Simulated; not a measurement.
Polarisabilities and homonuclear dispersion coefficients (atomic units). All-electron calculation, scalar-relativistic Kohn-Sham, LB94 model potential, spin-polarised, spherical densities, finite nucleus; open shells are filled with parallel spins first (spin-orbit coupling, left out, can overturn this in heavy ions); Fermi nuclear charge, rms radius of each element as measured or else 0.836 A^(1/3) + 0.57 fm. Program: a radial shooting solver on a logarithmic mesh with Libxc functionals. Response by self-consistent Sternheimer equations with the Hartree and adiabatic LDA kernel, the relativistic mass of each level held fixed and spin-orbit coupling left out. For heavy and open-shell atoms this level of theory can miss by tens of per cent. "Uncoupled" leaves out the induced potential. Quadrupole and octupole values are given only where no p, d or f shell is open.

species      configuration  alpha1 (bohr^3)  alpha1, uncoupled  alpha2 (bohr^5)  alpha3 (bohr^7)     C6     C8  recommended alpha1
Er+          [Xe] 4f12 6s1            47.78              70.93                -                -  350.1      -                   -
B2+               [He] 2s1            7.229              8.641            7.806            32.74  9.217  81.55                   -
Gd+       [Xe] 4f7 5d1 6s1            53.01              77.98                -                -  452.5      -                   -
Th            [Rn] 6d2 7s2            119.6              217.1                -                -   2023      -          217 +/- 54
Ti2+              [Ar] 3d2            4.442              5.727                -                -  13.63      -                   -
Th+           [Rn] 6d1 7s2            72.87              126.4                -                -  985.7      -                   -
Mo            [Kr] 4d5 5s1            58.19              99.62                -                -  565.1      -            87 +/- 6
Zr            [Kr] 4d2 5s2            92.44              181.2                -                -   1158      -          112 +/- 13
Bk            [Rn] 5f9 7s2            91.98              167.5                -                -   1217      -          125 +/- 25
Lr       [Rn] 5f14 7s2 7p1            164.1              189.7                -                -   2243      -          320 +/- 20

Recommended values: Schwerdtfeger and Nagle, table of static dipole polarisabilities (2023 update), measured or computed.

Cost: 10 timed runs behind this took 0.27 to 8.8 s of wall time each (median 3.8 s), on one thread (processor not recorded).
